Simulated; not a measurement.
`CC[CH](F)[AlH2]` + H₂ → `CCCF` + `[AlH3]`  (hydrogenolysis of a C–Al bond)

Isolated molecules relaxed with PBE0-D4/def2-TZVP; ΔE leaves out vibrations. CCSD(T)/CBS is the MP2 limit (def2-TZVPP, def2-QZVPP) plus CCSD(T) − MP2 in def2-TZVPP, frozen cores. This one scheme is used for every species. Functionals use def2-TZVPP. Each species was taken in one conformer, which may not be the lowest.

Task: Is it downhill or uphill in electronic energy at CCSD(T)/CBS, and by how much? (An estimate is asked.)

Result: the program gave: Downhill: ΔE = -0.51 eV.

Task: What do these levels give: r2SCAN-D4, ωB97X-V, ωB97M-V, PBE, r2SCAN, PBE0, HF/def2-TZVPP, SCS-MP2/def2-TZVPP, CCSD/def2-TZVPP, CCSD(T)/def2-TZVPP, MP2/CBS(def2), CCSD/CBS(def2)? (Estimate.)

Result: Computed: r2SCAN-D4 -0.47, ωB97X-V -0.55, ωB97M-V -0.51, PBE -0.49, r2SCAN -0.49, PBE0 -0.57, HF/def2-TZVPP -0.86, SCS-MP2/def2-TZVPP -0.58, CCSD/def2-TZVPP -0.61, CCSD(T)/def2-TZVPP -0.55, MP2/CBS(def2) -0.47, CCSD/CBS(def2) -0.57 eV.

Largest T1 diagnostic among the species: 0.011.

In def2-TZVPP, CCSD(T) changes the Hartree–Fock value by +0.31 eV (the triples alone add +0.06 eV) and MP2 changes it by +0.35 eV. The D4 term adds +0.09 eV with B3LYP and +0.05 eV with PBE0; it sums over pairs of atoms, weighted by their polarisabilities, and B3LYP, whose exchange is more repulsive, gets the larger term. From PBE to PBE0 (25 % exact exchange), in def2-TZVPP and without D4, ΔE moves by −0.08 eV.

B3LYP here is the variant with VWN-RPA as its local correlation; programs differ in this.

Wall-clock times of runs on species here (2 to 13 atoms): B97M-V/def2-TZVPP single point (3 runs), 0.15 to 4 s each on 2 to 4 threads; CCSD(T)/def2-QZVPP single point (2 runs), 0.15 to 4.9 s each on 2 threads; PBE0-D4/def2-TZVP relaxation (4 runs), 0.15 to 56 s each on 2 to 4 threads; MP2/def2-QZVPP single point (2 runs), 13 to 30 s each on 4 threads. They ran on Arm Neoverse V1 or Intel Xeon Platinum 8175M (where recorded). Some hosts were shared, so the times are rough. The program was a development build.
